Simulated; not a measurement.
`B[SiH](F)Br` + `C=[CH][AlH][CH2][SiH3]` → `C=C[SiH](F)Br` + `[BH2][AlH][CH2][SiH3]`  (redistribution)

Isolated molecules relaxed with PBE0-D4/def2-TZVP; ΔE leaves out vibrations. CCSD(T)/CBS adds triple-zeta CCSD(T) − MP2 to the extrapolated MP2 energy (def2 sets, frozen cores). DFT in def2-TZVPP. For Br outer-core shells are correlated without core-valence functions, which leaves a few kJ/mol of doubt a bond. Scalar relativity is left out up to krypton. One conformer a species, not always the lowest. Close contacts that the SMILES don't draw, and that count in the energies: Br···B 2.66 Å in `B[SiH](F)Br`.

`B[SiH](F)Br`:

Z-matrix (Å, degrees):
```
Si
F 1 1.591
Br 1 2.266 2 110.1
B 1 1.951 2 121.0 3 -87.4
H 1 1.478 2 106.6 3 117.3
H 4 1.193 1 118.9 2 -167.6
H 4 1.192 1 119.4 2 19.9
```

`C=[CH][AlH][CH2][SiH3]`:

Cartesian coordinates in Å:
```
C 2.224 -0.582 -0.516
C 1.315 -0.921 -1.435
Al -0.491 -0.214 -1.363
C -0.945 1.068 0.038
Si -1.281 0.283 1.696
H 3.242 -0.969 -0.518
H 1.993 0.103 0.297
H 1.643 -1.619 -2.206
H -1.600 -0.678 -2.402
H -1.841 1.619 -0.268
H -0.135 1.795 0.169
H -2.252 -0.841 1.556
H -1.845 1.239 2.689
H -0.025 -0.282 2.262
```

`C=C[SiH](F)Br`:

Z-matrix (Å, degrees):
```
Si
C 1 1.837
Br 1 2.210 2 110.5
F 1 1.593 2 110.8 3 -118.1
H 1 1.477 2 111.3 3 121.2
C 2 1.331 1 120.4 3 -121.4
H 2 1.088 1 120.2 3 57.5
H 6 1.086 2 122.2 1 179.2
H 6 1.087 2 121.8 1 -0.7
```

`[BH2][AlH][CH2][SiH3]`:

```xyz
12

B    -1.280    2.249    0.640
Al   -0.752    0.245    1.078
C    -0.335   -1.042   -0.339
Si    1.462   -1.026   -0.839
H    -0.467    3.126    0.528
H    -2.415    2.611    0.486
H    -0.654   -0.260    2.589
H    -0.931   -0.833   -1.234
H    -0.582   -2.051    0.008
H     2.336   -1.267    0.344
H     1.829    0.306   -1.398
H     1.788   -2.057   -1.863
```

```tsv
level	ΔE (kJ/mol)
r2SCAN-D4	14.8
PBE0-D4	11.5
ωB97M-V	8.2
HF/def2-QZVPP	-19.6
```

Question: What does CCSD(T)/CBS give? (Best estimate.)

Answer: the program gave: +4.5 kJ/mol. The listed levels differ from it by 10.3, 7.0, 3.7, -24.1 kJ/mol.

Largest T1 diagnostic among the species: 0.011.

From PBE to PBE0 (25 % exact exchange), in def2-TZVPP and without D4, ΔE moves by −7.5 kJ/mol. The D4 term adds +3.6 kJ/mol with B3LYP and +1.9 kJ/mol with PBE0; it sums over pairs of atoms, weighted by their polarisabilities, and B3LYP, whose exchange is more repulsive, gets the larger term.

B3LYP here is the variant with VWN-RPA as its local correlation; programs differ in this.

CCSD(T)/CBS has its own doubt, a few kJ/mol and more with outer-core shells, so smaller differences from it don't rank the levels.

Wall-clock times of runs on species here (7 to 14 atoms): PBE0-D4/def2-TZVPP single point (4 runs), 3.7 to 6.5 s each on 2 to 4 threads; r2SCAN-D4/def2-TZVPP single point (4 runs), 5.5 to 8.5 s each on 2 to 4 threads; wB97M-V/def2-TZVPP single point (4 runs), 14 to 19 s each on 2 to 4 threads; MP2/def2-QZVPP single point (4 runs), 6.5 to 33 s each on 2 to 4 threads, plus one NVIDIA H100 GPU for one of the runs; PBE0-D4/def2-TZVP vibrational analysis (3 runs), 88 s to 3.5 min each on 2 threads, plus one NVIDIA H100 GPU for one of the runs; CCSD(T)/def2-TZVPP single point (4 runs), 7.5 s to 10 min each on 2 to 4 threads, plus one NVIDIA H100 GPU for one of the runs. They ran on various AMD EPYC and Arm Neoverse processors. The hosts and some GPUs were shared, so the times are rough. The program was a development build.
